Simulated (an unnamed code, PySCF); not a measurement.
CH3BrF2Sn (SMILES [CH3][Sn]([F])([F])[Br]), singlet, at a GFN2-xTB geometry (such geometries of metal compounds can be far from the true shape) (all electrons, no relativity). Base run: CASSCF(6,6)/STO-3G (PySCF).

The PySCF input:
```python
from pyscf import gto, scf, mcscf
import numpy

mol = gto.M(
    atom='''
C    -2.59647989    0.09260316    0.31061592
Sn   -0.40197705    0.36777014    0.22588605
F     0.25838551    0.68441167    2.07713863
F    -0.02540493    2.08239567   -0.71275836
Br    1.20797391   -1.25782909   -0.75461244
H    -2.77535931   -0.90675477    0.68716205
H    -2.96379961    0.22730512   -0.69903374
H    -2.95902093    0.85807595    0.98588691
''',
    basis='sto-3g',
    verbose=4,
)

mf = scf.RHF(mol)
mf.kernel()
mc = mcscf.CASSCF(mf, 6, 6)
mc.fix_spin_(ss=0.0)
mc.kernel()
occ = numpy.linalg.eigvalsh(mc.fcisolver.make_rdm1(mc.ci, mc.ncas, mc.nelecas))[::-1]
ss = mc.fcisolver.spin_square(mc.ci, mc.ncas, mc.nelecas)[0]
print('natural occupations', occ.round(4), ' <S^2>', round(ss, 4))
```

Programs used: unnamed code, PySCF; a row that names a program was run with it.

The base run was repeated with changes; each row names its change, and settings that it needs were set with it.

```
change                                  ΔE vs base (kcal/mol)                      natural occupations  <S^2> of the state
--------------------------------------  ---------------------  ---------------------------------------  ------------------
base                                                    0.000            1.98 1.95 1.94 0.06 0.05 0.02                0.00
state_average = 2 states                                15.53                                        -                   -
start = MP2 natural orbitals                            -4.90            1.97 1.95 1.94 0.06 0.05 0.03                0.00
fix_spin_ = off                                         0.000            1.98 1.95 1.94 0.06 0.05 0.02                0.00
active space = 6 electrons, 8 orbitals                  -5.66  1.97 1.95 1.94 0.06 0.05 0.03 0.00 0.00                0.00
active space = 6 electrons, 5 orbitals                  13.75                 1.99 1.98 1.95 0.06 0.02                0.00
code = unnamed                                           -4.90                                        -                   -
conv_tol = 1e-5                                         0.000            1.98 1.95 1.94 0.06 0.05 0.02                0.00
solver = newton                                         0.000            1.98 1.95 1.94 0.06 0.05 0.02                0.00
correction = SC-NEVPT2                                 -50.42            1.98 1.95 1.94 0.06 0.05 0.02                0.00
active space = 6 electrons, 4 orbitals                  31.07                      2.00 2.00 1.98 0.02                0.00
```

Active orbitals are taken around the Fermi level unless the row says otherwise; CASSCF can end in different local minima, and two programs can end on different orbitals. State-averaged rows give the lowest state.
